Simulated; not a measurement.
The gradient vanishes at this geometry of NH5.

```xyz
6

N      0.0000     0.0000    -0.0595
H      0.0000     0.0000     0.9692
H      1.2254     0.0000    -0.2274
H      0.0000     1.2254    -0.2274
H     -1.2254     0.0000    -0.2274
H      0.0000    -1.2254    -0.2274
```
Charge 0, spin multiplicity 1.

Task: A frequency calculation with frozen-core CCSD(T)/def2-TZVP, restricted follows. What does it show?

Result: Saddle of order 3, 2118i, 2118i, 428i cm⁻¹. Harmonic wavenumbers (cm⁻¹): 2118i, 2118i, 428i, 1147, 1240, 1365, 1365, 1615, 1615, 1890, 1946, 3410. The lowest imaginary mode moves mainly H4, H6. Stepping along it and relaxing lowers the energy by 168.7 kcal/mol: it ends as a complex of H3N + H2 (closest contact N1···H3 2.9 Å), SMILES N.[H][H], and the point group is then C3v (minimum of the loosely bound pieces). At the first point: The log notes that the restricted HF determinant, a minimum among restricted ones, is lowered by spin polarisation, as is common in HF with low-lying triplets, stretched bonds or diradicals. At the end point: Distances between the pieces and their soft modes are only loosely converged.
